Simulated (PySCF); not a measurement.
Stepwise substitution at one centre (In OCH3-C2H5). Gas-phase values, no solvent. One relaxed conformer stands for each flexible species; it need not be the lowest. Strings in code marks are SMILES.

The four lowest singlet excitations (Tamm–Dancoff). Level of theory: CAM-B3LYP-D3(BJ)/def2-TZVP // CAM-B3LYP-D3(BJ)/def2-SVP in PySCF 2.14.0. Excitations are Tamm–Dancoff values on a coarser integration grid. The basis has no diffuse functions, so Rydberg states are missing or too high.

```
state  energy (eV)  wavelength (nm)  oscillator strength
-----  -----------  ---------------  -------------------
S1            4.53              274                0.000
S2            4.53              274                0.000
S3            5.12              242                0.025
S4            5.16              240                0.075
```

Problem. Name which member gives these states.
A. `C[CH2][In]([CH2]C)[CH2]C`
B. `C[O][In]([O]C)[O]C`
C. `C[CH2][In]([CH2]C)[O]C`

Solution. B, `C[O][In]([O]C)[O]C`
